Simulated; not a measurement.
Start from `[OH][Hf]([OH])([F])[F]` and change one atom or group to get `C#[C][Hf]([OH])([F])[F]`.

PBE0-D4/def2-TZVP geometries, multiplicity 1. Each molecule was computed in one conformer, which needn't be the lowest.

Elements past krypton have def2 core potentials.

| property | `[OH][Hf]([OH])([F])[F]` |
| --- | --- |
| HOMO–LUMO gap (PBE/def2-TZVPP) / eV | 6.78 |
| HOMO–LUMO gap (B3LYP/def2-TZVPP) / eV | 8.60 |
| size of the dipole moment (B3LYP/def2-TZVPP) / D | 3.35 |
| HOMO energy (PBE/def2-TZVPP) / eV | -7.84 |
| LUMO energy (PBE/def2-TZVPP) / eV | -1.06 |
| LUMO energy (ωB97M-V/def2-TZVPP) / eV | 0.78 |

(1) What does the change do to each property? (Best estimate.)

Answers

(1) The calculation gave: 
| property | `C#[C][Hf]([OH])([F])[F]` | shift |
| --- | --- | --- |
| HOMO–LUMO gap (PBE/def2-TZVPP) / eV | 5.01 | -1.77 |
| HOMO–LUMO gap (B3LYP/def2-TZVPP) / eV | 6.60 | -2.00 |
| size of the dipole moment (B3LYP/def2-TZVPP) / D | 2.39 | -0.96 |
| HOMO energy (PBE/def2-TZVPP) / eV | -7.10 | 0.74 |
| LUMO energy (PBE/def2-TZVPP) / eV | -2.09 | -1.03 |
| LUMO energy (ωB97M-V/def2-TZVPP) / eV | 0.83 | 0.05 |

With PBE0 the HOMO rises by 1.25 eV and the LUMO falls by 0.90 eV, so the gap narrows by about 2.15 eV. PBE moves the HOMO by 0.74 eV and ωB97M-V by 1.46 eV. The zero-point energy changes by 15.9 kJ/mol with +3 modes. Dipoles are sizes alone; their direction can turn.

B3LYP here is the variant with VWN-RPA as its local correlation; programs differ in this.

Positive LUMOs are unbound, so they and the gaps depend on the basis.

Wall times of runs on species here (7 to 8 atoms): PBE0-D4/def2-TZVPP single point (2 runs), 2.1 to 2.8 s each; B97M-V/def2-TZVPP single point (2 runs), 8 s each; wB97M-V/def2-TZVPP single point (2 runs), 9 to 11 s each; PBE0-D4/def2-TZVP relaxation (2 runs), 31 to 40 s each; PBE0-D4/def2-TZVP vibrational analysis (2 runs), 91 s to 1.8 min each. They ran on 4 threads of Arm Neoverse V1 or Arm Neoverse V2. The hosts were shared, and the program was a development build.
